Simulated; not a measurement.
Species: Mo2+. Configuration: [Kr] 4d4 (the NIST ground configuration). All-electron calculation, scalar-relativistic Kohn-Sham, r2SCAN, spin-polarised, spherical densities, finite nucleus; open shells are filled with parallel spins first (spin-orbit coupling, left out, can overturn this in heavy ions); meta-GGA in the generalised Kohn-Sham scheme; Fermi nuclear charge, rms radius 4.4091 fm. Program: a radial shooting solver on a logarithmic mesh with Libxc functionals.

Unscreened Slater integrals over Kohn-Sham orbitals (eV). They are taken over the spin-up orbitals.

integral     value
F0(4d,4d)   14.514
F2(4d,4d)   7.2844
F4(4d,4d)   4.7499
F0(4d,4p)   16.569
F2(4d,4p)   8.0450
G1(4d,4p)   9.9612
G3(4d,4p)   6.0631
F0(4d,4s)   17.121
G2(4d,4s)   7.0837
F0(4d,3d)   19.698
F2(4d,3d)   3.3655
F4(4d,3d)   1.4210
G0(4d,3d)   1.0696
G2(4d,3d)   1.1931
G4(4d,3d)  0.89509
F0(4p,4p)   19.831
F2(4p,4p)   10.453
F0(4p,4s)   20.817
G1(4p,4s)   14.133
F0(4p,3d)   25.704
F2(4p,3d)   5.8184
G1(4p,3d)   1.8447
G3(4p,3d)   1.7770
F0(4s,4s)   21.987
F0(4s,3d)   28.023
G2(4s,3d)   2.2439
F0(3d,3d)   59.705
F2(3d,3d)   29.419
F4(3d,3d)   18.695

Derived for the open shells (J is the average intra-shell exchange parameter used in DFT+U). 4d: Racah B = F2/49 - 5 F4/441 = 0.09481 eV, C = 35 F4/441 = 0.3770 eV, C/B = 3.98, F4/F2 = 0.652, J = (F2 + F4)/14 = 0.8596 eV.

The calculation behind this took 0.18 s on one thread (processor not recorded).
